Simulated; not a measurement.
Species: Rn3+. Configuration: [Xe] 4f14 5d8 6s2 6p3 5f2 (not the ground configuration).

Calculated with a radial shooting solver on a logarithmic mesh with Libxc functionals: scalar-relativistic Kohn-Sham, PBEsol, spin-polarised, spherical densities, finite nucleus; open shells are filled with parallel spins first (spin-orbit coupling, left out, can overturn this in heavy ions); Fermi nuclear charge, rms radius 5.6915 fm.

Energy parts (hartree):
total: -23534.4713
kinetic: 26965.5649
electron-nucleus: -58905.0124
Hartree: 8816.8381
exchange-correlation: -411.8618

Orbitals (lengths in bohr, moments of r in powers of bohr):
| orbital | occ. | eigenvalue (hartree) | <r^4> | <r^2> |
|---|---|---|---|---|
| 1s up | 1 | -3622.217 | 2.787e-07 | 0.0003155 |
| 1s down | 1 | -3622.214 | 2.787e-07 | 0.0003155 |
| 2s up | 1 | -661.0812 | 0.00003939 | 0.004755 |
| 2s down | 1 | -661.0684 | 0.00003939 | 0.004755 |
| 2p up | 3 | -561.1639 | 0.00003377 | 0.004120 |
| 2p down | 3 | -561.1517 | 0.00003377 | 0.004120 |
| 3s up | 1 | -163.3821 | 0.001401 | 0.03050 |
| 3s down | 1 | -163.3716 | 0.001401 | 0.03049 |
| 3p up | 3 | -135.1141 | 0.001599 | 0.03197 |
| 3p down | 3 | -135.1029 | 0.001599 | 0.03197 |
| 3d up | 5 | -107.9537 | 0.001228 | 0.02652 |
| 3d down | 5 | -107.9404 | 0.001228 | 0.02652 |
| 4s up | 1 | -40.18933 | 0.02958 | 0.1436 |
| 4s down | 1 | -40.17261 | 0.02958 | 0.1436 |
| 4p up | 3 | -30.92642 | 0.04013 | 0.1654 |
| 4p down | 3 | -30.91023 | 0.04009 | 0.1654 |
| 4d up | 5 | -20.73108 | 0.05221 | 0.1831 |
| 4d down | 5 | -20.71264 | 0.05208 | 0.1830 |
| 4f up | 7 | -9.61373 | 0.07127 | 0.1957 |
| 4f down | 7 | -9.59182 | 0.07066 | 0.1951 |
| 5s up | 1 | -9.00840 | 0.6057 | 0.6547 |
| 5s down | 1 | -8.93113 | 0.5999 | 0.6518 |
| 5p up | 3 | -6.27339 | 1.009 | 0.8359 |
| 5p down | 3 | -6.18284 | 0.9950 | 0.8307 |
| 5d up | 5 | -3.21761 | 2.401 | 1.247 |
| 5d down | 3 | -3.10864 | 2.330 | 1.230 |
| 5f up | 2 | -0.71884 | 40.95 | 4.627 |
| 5f down | 0 | -0.58191 | 54.26 | 5.139 |
| 6s up | 1 | -2.09056 | 15.22 | 3.279 |
| 6s down | 1 | -1.93900 | 15.38 | 3.279 |
| 6p up | 3 | -1.43881 | 31.79 | 4.709 |
| 6p down | 0 | -1.28846 | 34.42 | 4.858 |

The highest occupied level is 5f up at -19.561 eV. The configuration is held as typed, so some empty levels lie below it. Spin moment in Bohr magnetons: 7.

Run time: the run behind this needed 0.34 s (wall time) on one thread (processor not recorded).
